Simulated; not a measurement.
Reactions of BH₃Se, SMILES `B[SeH]`.

Isolated molecules relaxed with PBE0-D4/def2-TZVP; ΔE leaves out vibrations. CCSD(T)/CBS is the MP2 limit (def2-TZVPP, def2-QZVPP) plus CCSD(T) − MP2 in def2-TZVPP, frozen cores. This one scheme is used for every species. Elements past krypton have def2 core potentials. For Ge, Se, Te outer-core shells are correlated without core-valence functions, which leaves a few kJ/mol of doubt a bond. Scalar relativity is left out up to krypton. One conformer a species, not always the lowest.

```tsv
reaction	CCSD/CBS(def2) (kcal/mol)	CCSD(T)/CBS(def2) (kcal/mol)
`B[SeH]` + `OB1CO1` → `BOB1CO1` + H₂Se	-6.3	-5.5
`B[SeH]` + `B[SiH2]O` → `BO[SiH2]B` + H₂Se	-11.8	-11.1
`B[SeH]` + `[NH2][AlH][OH]` → `B[O][AlH][NH2]` + H₂Se	-12.1	-11.2
`B[SeH]` + `O=CO` → `O=C(O)[SeH]` + BH₃	30.3	30.2
`B[SeH]` + `C=C[SiH2]N` → `BN[SiH2]C=C` + H₂Se	-11.7	-11.4
`B[SeH]` + `CC[TeH]` → `CC([SeH])[TeH]` + BH₃	33.8	33.6
`B[SeH]` + `[CH3][AlH][OH]` → `B[O][AlH][CH3]` + H₂Se	-12.0	-11.1
`B[SeH]` + `C=CN[SiH3]` → `BN([SiH3])C=C` + H₂Se	-10.0	-10.2
`B[SeH]` + `[SiH3]P` → `P[SiH2][SeH]` + BH₃	8.0	8.5
`B[SeH]` + `[Cl][GeH2][Cl]` → `[Cl][GeH]([Cl])[SeH]` + BH₃	9.2	9.5
```

Largest T1 diagnostic: 0.016, for `O=CO`.

Wall-clock times of runs on species here: PBE0-D4/def2-TZVP vibrational analysis (23 runs), 3.5 s to 5.3 min each. They ran on 2 to 4 threads of various AMD EPYC, Arm Neoverse and Intel Xeon processors (where recorded), plus one NVIDIA H100 GPU for 2 of the runs. Some shared hosts and GPUs; development build.
